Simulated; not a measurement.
Start from `C[S][Mg][S]C` and change one atom or group to get `C[S][Mg][F]`.

PBE0-D4/def2-TZVP geometries, multiplicity 1. Each molecule was computed in one conformer, which needn't be the lowest.

```
                                                                                  property  `C[S][Mg][S]C`
                                            zero-point energy (PBE0-D4/def2-TZVP) / kJ/mol           203.9
ideal-gas entropy at 298 K and 1 bar (rigid rotor, harmonic PBE0-D4/def2-TZVP) / J/(mol·K)             414
                                                         HOMO energy (PBE/def2-TZVPP) / eV           -5.41
                                                     LUMO energy (ωB97M-V/def2-TZVPP) / eV            0.11
                                                         LUMO energy (PBE/def2-TZVPP) / eV           -1.92
                                                     HOMO–LUMO gap (B3LYP/def2-TZVPP) / eV            4.87
```

(1) Give the same properties after the change, and the shifts. (Best estimate.)

## Answers

(1) Computed: 
```json
{"property": "zero-point energy (PBE0-D4/def2-TZVP) / kJ/mol", "`C[S][Mg][F]`": "107.3", "shift": "-96.6"}
{"property": "ideal-gas entropy at 298 K and 1 bar (rigid rotor, harmonic PBE0-D4/def2-TZVP) / J/(mol·K)", "`C[S][Mg][F]`": "337", "shift": "-77"}
{"property": "HOMO energy (PBE/def2-TZVPP) / eV", "`C[S][Mg][F]`": "-5.61", "shift": "-0.20"}
{"property": "LUMO energy (ωB97M-V/def2-TZVPP) / eV", "`C[S][Mg][F]`": "-0.16", "shift": "-0.27"}
{"property": "LUMO energy (PBE/def2-TZVPP) / eV", "`C[S][Mg][F]`": "-2.19", "shift": "-0.27"}
{"property": "HOMO–LUMO gap (B3LYP/def2-TZVPP) / eV", "`C[S][Mg][F]`": "4.77", "shift": "-0.10"}
```

With PBE0 the HOMO falls by 0.19 eV and the LUMO falls by 0.24 eV, so the gap narrows by about 0.05 eV. PBE moves the HOMO by -0.20 eV and ωB97M-V by -0.19 eV. The zero-point energy changes by -96.6 kJ/mol with -12 modes. Modes under 60 cm⁻¹, often nearly free rotors, make the harmonic entropy too high.

B3LYP here is the variant with VWN-RPA as its local correlation; programs differ in this.

Positive LUMOs are unbound, so they and the gaps depend on the basis.

Wall-clock times of runs on species here (7 to 11 atoms): PBE0-D4/def2-TZVPP single point (2 runs), 1.4 to 2.8 s each; B97M-V/def2-TZVPP single point (2 runs), 4.3 to 5 s each; wB97M-V/def2-TZVPP single point (2 runs), 5.5 to 6.5 s each; PBE0-D4/def2-TZVP relaxation (2 runs), 23 to 74 s each; PBE0-D4/def2-TZVP vibrational analysis (2 runs), 46 to 94 s each. They ran on 2 to 4 threads of Intel Xeon 6975P-C (where recorded). Some hosts were shared, so the times are rough. The program was a development build.
